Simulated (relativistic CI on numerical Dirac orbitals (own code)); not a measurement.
# Radial parameters of Th⁶⁷⁺

These numbers are calculated, not measured: Dirac-Coulomb-Breit CI, KLI orbitals optimised for each configuration, model QED (radiative potential, 1s self-energy scaled to tabulated hydrogen-like ionisation energies), unscaled Slater integrals (own radial code, finite nucleus).

Slater integrals F^k, G^k are unscaled and averaged over j, outside the closed core [Ne]; ζ comes from projecting the Hamiltonian with its Breit term on Σ l·s of the shell.

- 3s2.3p6.3d5: F^2(3d,3d) = 767590, F^4(3d,3d) = 496040, ζ(3d) = 583930 cm⁻¹; <r>(3d) = 0.1332, <r^2>(3d) = 0.02053 (bohr units).
- 3s2.3p5.3d6: ζ(3p) = 4.6413e+06, F^2(3d,3d) = 766820, F^4(3d,3d) = 495520, F^2(3p,3d) = 664670, G^1(3p,3d) = 704510, G^3(3p,3d) = 470280, ζ(3d) = 580490 cm⁻¹; <r>(3p) = 0.1473, <r^2>(3p) = 0.02526, <r>(3d) = 0.1333, <r^2>(3d) = 0.02057 (bohr units).
- 3s2.3p4.3d7: F^2(3p,3p) = 655040, ζ(3p) = 4.64e+06, F^2(3d,3d) = 766030, F^4(3d,3d) = 494980, F^2(3p,3d) = 664320, G^1(3p,3d) = 704570, G^3(3p,3d) = 470190, ζ(3d) = 577070 cm⁻¹; <r>(3p) = 0.1473, <r^2>(3p) = 0.02529, <r>(3d) = 0.1334, <r^2>(3d) = 0.02061 (bohr units).

(1) Give the Racah parameters of the d shell in 3s2.3p6.3d5.

Averages of the first 10 configurations, taken without configuration mixing, which lowers the lowest level and can move excited configurations by several eV; other configurations of the list can lie among them:

```tsv
Configuration	Parity	States	Average energy above the lowest level (eV)
3s2.3p6.3d5	even	252	371.7
3s2.3p5.3d6	odd	1260	1196.9
3s2.3p4.3d7	even	1800	2032.9
3s.3p6.3d6	even	420	2091.3
3p6.3d7	even	120	3825.3
3s.3p5.3d7	odd	1440	2914.3
3s2.3p6.3d4.4s	even	420	3336.9
3s2.3p6.3d4.4p	odd	1260	3679.8
3s2.3p4.3d6.4s	even	6300	4973.3
3s2.3p5.3d5.4s	odd	3024	4149.6
```

Results:

(1) B = F²/49 − 5F⁴/441 = 10041 cm⁻¹ and C = 35F⁴/441 = 39368 cm⁻¹.

Timing: the run behind this needed 1.5 s (wall time) on one thread (processor not recorded).
